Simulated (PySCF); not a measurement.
CH8BPSi.
Structure used (PBE0-D3(BJ)/def2-SVP), in Å, numbered top down from 1:
```xyz
12
CH8BPSi angstrom
C      2.3790    0.0361    0.1586
B      0.9691   -0.4621   -0.2922
P     -0.4418   -0.8965    0.8707
Si    -2.1970    0.0923   -0.1191
H      2.5829    0.9949   -0.3526
H      3.1575   -0.6540   -0.2111
H      2.5122    0.1826    1.2395
H      0.7595   -0.6932   -1.4647
H     -0.2257   -0.0596    2.0023
H     -2.4558   -0.6664   -1.3777
H     -1.9830    1.5340   -0.4521
H     -3.3794   -0.0136    0.7870
```

All values: CAM-B3LYP/def2-SVPD (PySCF, non-relativistic), on one gas-phase PBE0-D3(BJ)/def2-SVP geometry that isn't relaxed in the solvent. The solvent is an IEF-PCM continuum (van der Waals radii × 1.2), and excitations are vertical TDDFT with non-equilibrium linear response and a frozen core. Only the electrostatic response of the medium enters.

| run | E − E(gas) (kJ/mol) | HOMO (eV) | HOMO–LUMO gap (eV) | dipole (D) | lowest singlet (eV) | static polarisability (au) |
| --- | --- | --- | --- | --- | --- | --- |
| gas | 0.00 | -8.45 | 8.16 | 0.91 | 4.94 | 86.0 |
| P | -3.34 | -8.40 | 8.21 | 1.20 | 4.92 | 108.8 |
| Q | -4.84 | -8.41 | 8.24 | 1.37 | 4.93 | 120.7 |

Question: The runs were made in chloroform and dimethylsulfoxide. Which run belongs to which solvent?

Answer: P = chloroform, Q = dimethylsulfoxide. The dielectric constants are 4.711 (chloroform), 46.83 (dimethylsulfoxide), and the energy falls further as ε rises. The optical constants n² used for the excitations are 2.09, 2.19 in the same order. In this model the ground state sees the solvent through ε alone.

Question: How constant is the ratio of the lowering to (ε − 1)/(2ε + 1)?

Answer: 
```csv
solvent,(ε − 1)/(2ε + 1),E − E(gas) (kJ/mol),ratio (kJ/mol),polarisation term (kJ/mol)
chloroform,0.356,-3.34,-9.4,-3.79
dimethylsulfoxide,0.484,-4.84,-10.0,-5.89
```

The ratio changes by +6.5 % in size from chloroform to dimethylsulfoxide. The polarisation term is half the interaction of the solute with the induced surface charges.

The run took 16 s of wall time on one thread of an Intel Xeon Platinum 8175M at 2.50 GHz, no GPU (shared host), and the process peaked at 0.78 GiB of memory. This is the whole response run at CAM-B3LYP/def2-SVPD in dimethylsulfoxide, SCF included.
